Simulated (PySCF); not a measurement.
# Worked example: oscillator strength and radiative lifetime

Ga(H)(OH)2(SH2) (GaH5O2S), SMILES S.[OH][GaH][OH] (of its parts, which are bonded in the computed structure), neutral, multiplicity 1.

Coordinates come from a B3LYP-D3(BJ)/def2-SVP optimisation. The structure was generated by enumeration; whether it is a known compound was not checked. Other conformers were not sampled.

TDDFT-ωB97X/def2-SVPD (PySCF 2.14.0) puts the first singlet state with f over 0.02 at 7.20 eV (vertical), with the transition dipole (-0.617, -0.342, 0.307) in atomic units.

Q: Find the oscillator strength, the wavelength and the radiative lifetime that this transition would have in vacuum if emission retraced absorption.

A: 
|μ|² = 0.5919 au, so |μ| = 1.96 D. ΔE = 7.20/27.211 = 0.2646 hartree. f = (2/3) ΔE |μ|² = 0.104 (the program prints 0.104).
λ = 1239.84/7.20 = 172 nm; ν = 58072 cm⁻¹.
Einstein's coefficient A = 0.6670 ν² f s⁻¹ (ν in cm⁻¹) = 2.3e8 s⁻¹, so τ = 1/A = 4.3 ns. This state is S2; the lower singlet has f = 0.003. The figure is the radiative limit of this one transition; relaxation, internal conversion, crossing to triplets and a medium change what is measured.
